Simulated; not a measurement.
The numbers below are computed, except where a source is named.
Cn+, configuration [Rn] 5f13 6d10 7s2 (not the ground configuration). Code: a radial shooting solver on a logarithmic mesh with Libxc functionals. Model: scalar-relativistic Kohn-Sham, BLYP, spin-polarised, spherical densities, finite nucleus; open shells are filled with parallel spins first (spin-orbit coupling, left out, can overturn this in heavy ions); Fermi nuclear charge, rms radius 6.07 fm (estimated from 0.836 A^(1/3) + 0.57 fm).

X-ray form factor f0, the Fourier transform of the density (f0(0) = 111):

| sin(theta)/lambda (1/angstrom) | f0 (electrons) |
|---|---|
| 0.05 | 109.742 |
| 0.1 | 106.294 |
| 0.15 | 101.433 |
| 0.2 | 95.977 |
| 0.25 | 90.516 |
| 0.3 | 85.359 |
| 0.4 | 76.293 |
| 0.5 | 68.750 |
| 0.6 | 62.390 |
| 0.8 | 52.253 |
| 1 | 44.656 |
| 1.25 | 37.712 |
| 1.5 | 32.586 |
| 2 | 24.821 |

Timing: the run behind this took 0.47 s (wall time) on one thread (processor not recorded).
